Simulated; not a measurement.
Molecular dynamics of Al2ClFH2

input.yaml

```yaml
crystal:
  periodic: [false, false, false]
  atoms:
    - { symbol: F, position_ang: [-1.551619, -1.687718, 1.14511] }
    - { symbol: Al, position_ang: [-0.758953, -0.957816, -0.092364] }
    - { symbol: Al, position_ang: [0.829371, 1.072591, 0.242246] }
    - { symbol: Cl, position_ang: [-1.155691, -1.820407, -1.983071] }
    - { symbol: H, position_ang: [1.534601, 1.746486, -1.005351] }
    - { symbol: H, position_ang: [1.102282, 1.646863, 1.693429] }
basis:
  gaussian: { orbitals: "6-31G*" }
hamiltonian:
  xc: hf
md:
  timestep: 0.25
  n_steps: 250
  ensemble: nvt_nose_hoover
  temperature: 500.0
  initial_velocities: maxwell_boltzmann
  seed: 945032
  nose_hoover: { tau: 100.0, chain_length: 5 }
scf:
  lower_state_search: "off"
```

Run as:

```bash
$ dft run input.yaml --threads 1 --pin off --max-ram 2048MiB --backend cpu --events-out ev --progress --plain --runs-dir out
```

It starts from a relaxed structure.

Output, in part (one step line in 3, the closing report, with atoms numbered from 0):

```
md step     0: t =     0.00 fs  T =   500.0 K  F+E_penalty+E_count = -28409.55578877 eV  E_kin = 0.258520 eV  conserved = -28409.29726878 eV  (24 SCF iters)
md step     3: t =     0.75 fs  T =   495.2 K  F+E_penalty+E_count = -28409.55330374 eV  E_kin = 0.256040 eV  conserved = -28409.29726363 eV  (15 SCF iters)
md step     6: t =     1.50 fs  T =   482.1 K  F+E_penalty+E_count = -28409.54650088 eV  E_kin = 0.249247 eV  conserved = -28409.29725385 eV  (15 SCF iters)
md step     9: t =     2.25 fs  T =   463.1 K  F+E_penalty+E_count = -28409.53669531 eV  E_kin = 0.239455 eV  conserved = -28409.29724203 eV  (15 SCF iters)
md step    12: t =     3.00 fs  T =   441.5 K  F+E_penalty+E_count = -28409.52548720 eV  E_kin = 0.228260 eV  conserved = -28409.29723206 eV  (14 SCF iters)
md step    15: t =     3.75 fs  T =   419.8 K  F+E_penalty+E_count = -28409.51425256 eV  E_kin = 0.217037 eV  conserved = -28409.29722687 eV  (14 SCF iters)
md step    18: t =     4.50 fs  T =   399.4 K  F+E_penalty+E_count = -28409.50373486 eV  E_kin = 0.206528 eV  conserved = -28409.29722723 eV  (14 SCF iters)
md step    21: t =     5.25 fs  T =   380.5 K  F+E_penalty+E_count = -28409.49390772 eV  E_kin = 0.196710 eV  conserved = -28409.29723203 eV  (14 SCF iters)
md step    24: t =     6.00 fs  T =   361.6 K  F+E_penalty+E_count = -28409.48415604 eV  E_kin = 0.186971 eV  conserved = -28409.29723769 eV  (14 SCF iters)
md step    27: t =     6.75 fs  T =   341.4 K  F+E_penalty+E_count = -28409.47368327 eV  E_kin = 0.176517 eV  conserved = -28409.29724162 eV  (14 SCF iters)
md step    30: t =     7.50 fs  T =   318.8 K  F+E_penalty+E_count = -28409.46194908 eV  E_kin = 0.164810 eV  conserved = -28409.29724172 eV  (14 SCF iters)
md step    33: t =     8.25 fs  T =   293.7 K  F+E_penalty+E_count = -28409.44896545 eV  E_kin = 0.151863 eV  conserved = -28409.29723732 eV  (14 SCF iters)
md step    36: t =     9.00 fs  T =   267.5 K  F+E_penalty+E_count = -28409.43535887 eV  E_kin = 0.138300 eV  conserved = -28409.29722969 eV  (14 SCF iters)
md step    39: t =     9.75 fs  T =   242.1 K  F+E_penalty+E_count = -28409.42221040 eV  E_kin = 0.125200 eV  conserved = -28409.29722094 eV  (14 SCF iters)
md step    42: t =    10.50 fs  T =   220.1 K  F+E_penalty+E_count = -28409.41075932 eV  E_kin = 0.113799 eV  conserved = -28409.29721361 eV  (14 SCF iters)
md step    45: t =    11.25 fs  T =   203.4 K  F+E_penalty+E_count = -28409.40207285 eV  E_kin = 0.105163 eV  conserved = -28409.29720925 eV  (14 SCF iters)
md step    48: t =    12.00 fs  T =   193.2 K  F+E_penalty+E_count = -28409.39677396 eV  E_kin = 0.099914 eV  conserved = -28409.29720913 eV  (14 SCF iters)
md step    51: t =    12.75 fs  T =   189.7 K  F+E_penalty+E_count = -28409.39488257 eV  E_kin = 0.098074 eV  conserved = -28409.29721338 eV  (14 SCF iters)
md step    54: t =    13.50 fs  T =   191.6 K  F+E_penalty+E_count = -28409.39580120 eV  E_kin = 0.099047 eV  conserved = -28409.29722104 eV  (14 SCF iters)
md step    57: t =    14.25 fs  T =   196.8 K  F+E_penalty+E_count = -28409.39844628 eV  E_kin = 0.101753 eV  conserved = -28409.29723030 eV  (14 SCF iters)
md step    60: t =    15.00 fs  T =   202.8 K  F+E_penalty+E_count = -28409.40150209 eV  E_kin = 0.104879 eV  conserved = -28409.29723899 eV  (14 SCF iters)
md step    63: t =    15.75 fs  T =   207.3 K  F+E_penalty+E_count = -28409.40374518 eV  E_kin = 0.107205 eV  conserved = -28409.29724478 eV  (14 SCF iters)
md step    66: t =    16.50 fs  T =   208.7 K  F+E_penalty+E_count = -28409.40436081 eV  E_kin = 0.107917 eV  conserved = -28409.29724614 eV  (14 SCF iters)
md step    69: t =    17.25 fs  T =   206.6 K  F+E_penalty+E_count = -28409.40315379 eV  E_kin = 0.106818 eV  conserved = -28409.29724287 eV  (14 SCF iters)
md step    72: t =    18.00 fs  T =   201.8 K  F+E_penalty+E_count = -28409.40057008 eV  E_kin = 0.104350 eV  conserved = -28409.29723636 eV  (14 SCF iters)
md step    75: t =    18.75 fs  T =   196.1 K  F+E_penalty+E_count = -28409.39749916 eV  E_kin = 0.101400 eV  conserved = -28409.29722919 eV  (14 SCF iters)
md step    78: t =    19.50 fs  T =   191.4 K  F+E_penalty+E_count = -28409.39491253 eV  E_kin = 0.098936 eV  conserved = -28409.29722433 eV  (14 SCF iters)
md step    81: t =    20.25 fs  T =   188.8 K  F+E_penalty+E_count = -28409.39347131 eV  E_kin = 0.097618 eV  conserved = -28409.29722364 eV  (14 SCF iters)
md step    84: t =    21.00 fs  T =   188.6 K  F+E_penalty+E_count = -28409.39326427 eV  E_kin = 0.097536 eV  conserved = -28409.29722727 eV  (14 SCF iters)
md step    87: t =    21.75 fs  T =   189.9 K  F+E_penalty+E_count = -28409.39378461 eV  E_kin = 0.098186 eV  conserved = -28409.29723364 eV  (14 SCF iters)
md step    90: t =    22.50 fs  T =   190.9 K  F+E_penalty+E_count = -28409.39415024 eV  E_kin = 0.098689 eV  conserved = -28409.29723998 eV  (14 SCF iters)
md step    93: t =    23.25 fs  T =   189.8 K  F+E_penalty+E_count = -28409.39346945 eV  E_kin = 0.098156 eV  conserved = -28409.29724390 eV  (14 SCF iters)
md step    96: t =    24.00 fs  T =   185.8 K  F+E_penalty+E_count = -28409.39119878 eV  E_kin = 0.096042 eV  conserved = -28409.29724350 eV  (14 SCF iters)
md step    99: t =    24.75 fs  T =   178.7 K  F+E_penalty+E_count = -28409.38736520 eV  E_kin = 0.092371 eV  conserved = -28409.29723906 eV  (14 SCF iters)
md step   102: t =    25.50 fs  T =   169.7 K  F+E_penalty+E_count = -28409.38258441 eV  E_kin = 0.087756 eV  conserved = -28409.29723159 eV  (15 SCF iters)
md step   105: t =    26.25 fs  T =   161.0 K  F+E_penalty+E_count = -28409.37789566 eV  E_kin = 0.083233 eV  conserved = -28409.29722329 eV  (15 SCF iters)
md step   108: t =    27.00 fs  T =   154.7 K  F+E_penalty+E_count = -28409.37447909 eV  E_kin = 0.079979 eV  conserved = -28409.29721619 eV  (15 SCF iters)
md step   111: t =    27.75 fs  T =   152.8 K  F+E_penalty+E_count = -28409.37334824 eV  E_kin = 0.079010 eV  conserved = -28409.29721217 eV  (15 SCF iters)
md step   114: t =    28.50 fs  T =   156.5 K  F+E_penalty+E_count = -28409.37509497 eV  E_kin = 0.080923 eV  conserved = -28409.29721196 eV  (15 SCF iters)
md step   117: t =    29.25 fs  T =   165.8 K  F+E_penalty+E_count = -28409.37974562 eV  E_kin = 0.085750 eV  conserved = -28409.29721578 eV  (15 SCF iters)
md step   120: t =    30.00 fs  T =   179.8 K  F+E_penalty+E_count = -28409.38675456 eV  E_kin = 0.092951 eV  conserved = -28409.29722268 eV  (14 SCF iters)
md step   123: t =    30.75 fs  T =   196.4 K  F+E_penalty+E_count = -28409.39514028 eV  E_kin = 0.101554 eV  conserved = -28409.29723094 eV  (14 SCF iters)
md step   126: t =    31.50 fs  T =   213.5 K  F+E_penalty+E_count = -28409.40373782 eV  E_kin = 0.110398 eV  conserved = -28409.29723825 eV  (14 SCF iters)
md step   129: t =    32.25 fs  T =   229.1 K  F+E_penalty+E_count = -28409.41151297 eV  E_kin = 0.118450 eV  conserved = -28409.29724245 eV  (14 SCF iters)
md step   132: t =    33.00 fs  T =   242.0 K  F+E_penalty+E_count = -28409.41785376 eV  E_kin = 0.125099 eV  conserved = -28409.29724247 eV  (14 SCF iters)
md step   135: t =    33.75 fs  T =   252.1 K  F+E_penalty+E_count = -28409.42274049 eV  E_kin = 0.130321 eV  conserved = -28409.29723832 eV  (14 SCF iters)
md step   138: t =    34.50 fs  T =   260.4 K  F+E_penalty+E_count = -28409.42671733 eV  E_kin = 0.134656 eV  conserved = -28409.29723181 eV  (14 SCF iters)
md step   141: t =    35.25 fs  T =   268.8 K  F+E_penalty+E_count = -28409.43064620 eV  E_kin = 0.138962 eV  conserved = -28409.29722572 eV  (14 SCF iters)
md step   144: t =    36.00 fs  T =   278.6 K  F+E_penalty+E_count = -28409.43531647 eV  E_kin = 0.144027 eV  conserved = -28409.29722303 eV  (14 SCF iters)
md step   147: t =    36.75 fs  T =   290.5 K  F+E_penalty+E_count = -28409.44105634 eV  E_kin = 0.150180 eV  conserved = -28409.29722552 eV  (14 SCF iters)
md step   150: t =    37.50 fs  T =   303.8 K  F+E_penalty+E_count = -28409.44750988 eV  E_kin = 0.157070 eV  conserved = -28409.29723256 eV  (14 SCF iters)
md step   153: t =    38.25 fs  T =   316.6 K  F+E_penalty+E_count = -28409.45368275 eV  E_kin = 0.163704 eV  conserved = -28409.29724219 eV  (14 SCF iters)
md step   156: t =    39.00 fs  T =   326.4 K  F+E_penalty+E_count = -28409.45824286 eV  E_kin = 0.168751 eV  conserved = -28409.29725177 eV  (14 SCF iters)
md step   159: t =    39.75 fs  T =   330.7 K  F+E_penalty+E_count = -28409.45995585 eV  E_kin = 0.170974 eV  conserved = -28409.29725710 eV  (14 SCF iters)
md step   162: t =    40.50 fs  T =   328.1 K  F+E_penalty+E_count = -28409.45809538 eV  E_kin = 0.169638 eV  conserved = -28409.29725749 eV  (14 SCF iters)
md step   165: t =    41.25 fs  T =   318.6 K  F+E_penalty+E_count = -28409.45267256 eV  E_kin = 0.164744 eV  conserved = -28409.29725242 eV  (14 SCF iters)
md step   168: t =    42.00 fs  T =   303.7 K  F+E_penalty+E_count = -28409.44443694 eV  E_kin = 0.157028 eV  conserved = -28409.29724354 eV  (14 SCF iters)
md step   171: t =    42.75 fs  T =   285.8 K  F+E_penalty+E_count = -28409.43466565 eV  E_kin = 0.147759 eV  conserved = -28409.29723321 eV  (14 SCF iters)
md step   174: t =    43.50 fs  T =   267.7 K  F+E_penalty+E_count = -28409.42483058 eV  E_kin = 0.138403 eV  conserved = -28409.29722448 eV  (14 SCF iters)
md step   177: t =    44.25 fs  T =   251.9 K  F+E_penalty+E_count = -28409.41624103 eV  E_kin = 0.130268 eV  conserved = -28409.29721839 eV  (14 SCF iters)
md step   180: t =    45.00 fs  T =   240.3 K  F+E_penalty+E_count = -28409.40975721 eV  E_kin = 0.124220 eV  conserved = -28409.29721675 eV  (14 SCF iters)
md step   183: t =    45.75 fs  T =   233.1 K  F+E_penalty+E_count = -28409.40562251 eV  E_kin = 0.120507 eV  conserved = -28409.29721941 eV  (14 SCF iters)
md step   186: t =    46.50 fs  T =   229.7 K  F+E_penalty+E_count = -28409.40345231 eV  E_kin = 0.118755 eV  conserved = -28409.29722552 eV  (14 SCF iters)
md step   189: t =    47.25 fs  T =   228.4 K  F+E_penalty+E_count = -28409.40237596 eV  E_kin = 0.118100 eV  conserved = -28409.29723312 eV  (14 SCF iters)
md step   192: t =    48.00 fs  T =   227.2 K  F+E_penalty+E_count = -28409.40130938 eV  E_kin = 0.117462 eV  conserved = -28409.29723981 eV  (14 SCF iters)
md step   195: t =    48.75 fs  T =   224.1 K  F+E_penalty+E_count = -28409.39930253 eV  E_kin = 0.115892 eV  conserved = -28409.29724314 eV  (14 SCF iters)
md step   198: t =    49.50 fs  T =   218.4 K  F+E_penalty+E_count = -28409.39587648 eV  E_kin = 0.112907 eV  conserved = -28409.29724160 eV  (14 SCF iters)
md step   201: t =    50.25 fs  T =   210.3 K  F+E_penalty+E_count = -28409.39124368 eV  E_kin = 0.108715 eV  conserved = -28409.29723554 eV  (14 SCF iters)
md step   204: t =    51.00 fs  T =   201.6 K  F+E_penalty+E_count = -28409.38631344 eV  E_kin = 0.104218 eV  conserved = -28409.29722677 eV  (14 SCF iters)
md step   207: t =    51.75 fs  T =   194.9 K  F+E_penalty+E_count = -28409.38244052 eV  E_kin = 0.100772 eV  conserved = -28409.29721708 eV  (14 SCF iters)
md step   210: t =    52.50 fs  T =   192.9 K  F+E_penalty+E_count = -28409.38097366 eV  E_kin = 0.099727 eV  conserved = -28409.29721084 eV  (15 SCF iters)
md step   213: t =    53.25 fs  T =   197.1 K  F+E_penalty+E_count = -28409.38274402 eV  E_kin = 0.101923 eV  conserved = -28409.29721118 eV  (15 SCF iters)
md step   216: t =    54.00 fs  T =   207.6 K  F+E_penalty+E_count = -28409.38770250 eV  E_kin = 0.107326 eV  conserved = -28409.29721821 eV  (15 SCF iters)
md step   219: t =    54.75 fs  T =   222.4 K  F+E_penalty+E_count = -28409.39486558 eV  E_kin = 0.114966 eV  conserved = -28409.29722910 eV  (15 SCF iters)
md step   222: t =    55.50 fs  T =   238.3 K  F+E_penalty+E_count = -28409.40260619 eV  E_kin = 0.123228 eV  conserved = -28409.29724149 eV  (14 SCF iters)
md step   225: t =    56.25 fs  T =   252.1 K  F+E_penalty+E_count = -28409.40916702 eV  E_kin = 0.130357 eV  conserved = -28409.29725080 eV  (14 SCF iters)
md step   228: t =    57.00 fs  T =   261.1 K  F+E_penalty+E_count = -28409.41320271 eV  E_kin = 0.135003 eV  conserved = -28409.29725436 eV  (14 SCF iters)
md step   231: t =    57.75 fs  T =   264.2 K  F+E_penalty+E_count = -28409.41414421 eV  E_kin = 0.136584 eV  conserved = -28409.29725192 eV  (14 SCF iters)
md step   234: t =    58.50 fs  T =   261.8 K  F+E_penalty+E_count = -28409.41228427 eV  E_kin = 0.135379 eV  conserved = -28409.29724518 eV  (14 SCF iters)
md step   237: t =    59.25 fs  T =   256.0 K  F+E_penalty+E_count = -28409.40859664 eV  E_kin = 0.132347 eV  conserved = -28409.29723571 eV  (14 SCF iters)
md step   240: t =    60.00 fs  T =   249.1 K  F+E_penalty+E_count = -28409.40439019 eV  E_kin = 0.128789 eV  conserved = -28409.29722681 eV  (14 SCF iters)
md step   243: t =    60.75 fs  T =   243.6 K  F+E_penalty+E_count = -28409.40091128 eV  E_kin = 0.125948 eV  conserved = -28409.29722077 eV  (15 SCF iters)
md step   246: t =    61.50 fs  T =   241.1 K  F+E_penalty+E_count = -28409.39900775 eV  E_kin = 0.124678 eV  conserved = -28409.29721904 eV  (15 SCF iters)
md step   249: t =    62.25 fs  T =   242.2 K  F+E_penalty+E_count = -28409.39892199 eV  E_kin = 0.125228 eV  conserved = -28409.29722194 eV  (15 SCF iters)
md step   250: t =    62.50 fs  T =   243.2 K  F+E_penalty+E_count = -28409.39924437 eV  E_kin = 0.125765 eV  conserved = -28409.29722379 eV  (14 SCF iters)
Total energy: -28409.39924437 eV, -1044.0261656481 hartree
Atom 0 at    -1.618824    -1.812317     1.138877 Å, force     0.392575     0.568497    -0.423483 eV/Å
Atom 1 at    -0.829665    -0.956983    -0.049741 Å, force     0.282514     0.063280     0.334593 eV/Å
Atom 2 at     0.900750     1.123230     0.171206 Å, force    -0.424409    -0.200911     0.390579 eV/Å
Atom 3 at    -1.122706    -1.794867    -1.958932 Å, force    -0.118034    -0.119532    -0.237278 eV/Å
Atom 4 at     1.641568     1.950350    -1.007842 Å, force    -0.289731    -0.388584     0.355640 eV/Å
Atom 5 at     1.084067     1.515403     1.725116 Å, force     0.157086     0.077249    -0.420051 eV/Å
Dipole moment:     0.331037     0.506128     0.124090 e Å
```

All steps were run. The conserved energy stayed within 0.01 meV per atom of its start (net change 0.0075 meV per atom), so the integration is sound. The mean temperature of the second half is 49 % below the set value. A run of 0.062 ps of so small a system gives no equilibrium averages.

The same pairs are bonded in the first frame and the last. Pairs count as bonded within 1.25 times the sum of covalent radii (0.12 Å more for H–H).

Last frame:

```xyz
6
Properties=species:S:1:pos:R:3
F -1.619 -1.812 1.139
Al -0.830 -0.957 -0.050
Al 0.901 1.123 0.171
Cl -1.123 -1.795 -1.959
H 1.642 1.950 -1.008
H 1.084 1.515 1.725
```

Time of the run: 3.9 min on 1 thread of Arm Neoverse V2 (shared host), peak memory 0.14 GiB.
